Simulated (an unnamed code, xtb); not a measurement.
# Two isomers of C3H5BrOSi

We compare I, `BrC1=C[SiH2]OC1`, a singlet, with II, `BrCC1=C[SiH2]O1`, a singlet. Both are isolated molecules in the gas phase, relaxed with B3LYP/def2-SVP; the shapes shown needn't be the lowest conformers.

I (Å):

```tsv
atom	x (Å)	y (Å)	z (Å)
C	-0.0448	-0.1762	-1.0334
C	0.6348	0.2167	-2.1198
C	0.2662	0.4898	0.2933
Br	-1.3922	-1.5216	-1.0025
O	1.2789	1.4527	0.0884
Si	1.8014	1.5495	-1.5148
H	0.4699	-0.2128	-3.1090
H	1.5705	2.9042	-2.0921
H	3.2514	1.2300	-1.6455
H	0.5940	-0.2672	1.0303
H	-0.6451	0.9660	0.7017
```

II (Å):

```xyz
11

C     0.8817    0.8625   -2.6808
C     0.7873    0.6334   -1.2171
C     1.0552    1.4307   -0.1501
Br   -0.9045    0.9009   -3.5325
O     0.3770   -0.6179   -0.7879
Si    0.5591   -0.0421    0.8514
H     1.3566    1.8234   -2.9049
H     1.4184    0.0393   -3.1697
H     1.3878    2.4655   -0.1411
H    -0.7287   -0.0390    1.5929
H     1.5791   -0.8180    1.6046
```

Quicker runs give these differences E(II) − E(I): GFN2-xTB +24.0 kcal/mol; HF/STO-3G +29.2 kcal/mol (at GFN2-xTB geometries); r2SCAN-D4/def2-SVP +20.3 kcal/mol (at GFN2-xTB geometries).

Question: Estimate E(II) − E(I) at the level CCSD(T)/def2-SVP + ΔMP2/def2-TZVPP.

Answer: Calculated at CCSD(T)/def2-SVP + ΔMP2/def2-TZVPP: E(II) − E(I) = +18.4 kcal/mol, so structure I lies lower.

The same difference at several levels:

| level | geometry | E(II) − E(I) (kcal/mol) | departure from the last row (kcal/mol) | job, with rough time for the two |
| --- | --- | --- | --- | --- |
| GFN2-xTB | GFN2-xTB | +24.0 | +5.6 | optimisation |
| HF/STO-3G | GFN2-xTB | +29.2 | +10.8 | single point, 0.46 s |
| r2SCAN-D4/def2-SVP | GFN2-xTB | +20.3 | +1.9 | single point, 4.1 s |
| B3LYP/def2-SVP | B3LYP/def2-SVP | +17.8 | −0.6 | optimisation, 41 s |
| HF/def2-SVP | B3LYP/def2-SVP | +20.6 | +2.3 | part of the CCSD(T) run |
| MP2/def2-SVP | B3LYP/def2-SVP | +18.4 | 0.0 | part of the CCSD(T) run |
| CCSD(T)/def2-SVP | B3LYP/def2-SVP | +18.5 | +0.1 | single point |
| CCSD(T)/def2-SVP + ΔMP2/def2-TZVPP | B3LYP/def2-SVP | +18.4 |  | single point, 56 s |

As drawn, both hold the same kinds of bond in the same numbers. Structure I has a 5-membered ring, II a 4-membered ring.

The levels shown agree on the order. The largest departure from CCSD(T)/def2-SVP + ΔMP2/def2-TZVPP is that of HF/STO-3G, 10.8 kcal/mol. The last row adds to CCSD(T) the change of the MP2 difference between the two basis sets, here −0.1 kcal/mol.

With thermal terms from frequencies at re-optimised GFN2-xTB minima (ideal gas, soft modes damped towards free rotors, one conformer each, 298.15 K, 1 atm): on the last row, ΔE + ΔZPE = +17.6, ΔH = +18.0, ΔG = +17.0 kcal/mol.

The correlated steps freeze 18 core orbitals; the filled d shell of Br is correlated, in a basis made for valence electrons. Programs: unnamed code, xtb 6.7.1; the last row on 4 threads of Arm Neoverse V1 on a shared host.

Wall times with 11 atoms in the input: unnamed code (10 runs), 0.22 to 27 s each. They ran on 4 threads of Arm Neoverse V1. The times give a sense of scale. The machines were shared with other jobs. The unnamed code was a development build.
